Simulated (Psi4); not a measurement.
Psi4 was given this input for the ring anion C3H3-, with one C–H bond of the CH2 group stretched to 1.8 times its length:
```
memory 2 GB

molecule mol {
-1 1
C     0.015184   -0.052156    0.806927
C     0.003588   -0.766783   -0.607575
C    -0.019757    0.561525   -0.527661
H     0.935761   -0.000041    1.428440
H    -1.603792   -0.019396    1.983349
H    -0.045601    1.578483   -0.919078
}

set {
  basis def2-svp
  reference rhf
  stability_analysis check
  scf_type pk
}

energy('scf')
print_variables()
```

Task: Give the total energy at the level Psi4 1.11 with HF/def2-SVP.

Result: -114.9861 Eh

Task: What is the computed number of basis functions (HF/def2-SVP)?

Result: 57

Task: Estimate the nuclear repulsion energy that HF/def2-SVP returns for this input.

Result: 54.6721 Eh

The energy is that of the closed-shell (restricted) solution, which may not be the lowest one with a bond stretched this far. A gas-phase anion may also not be bound at this level; its energy then depends strongly on the basis.
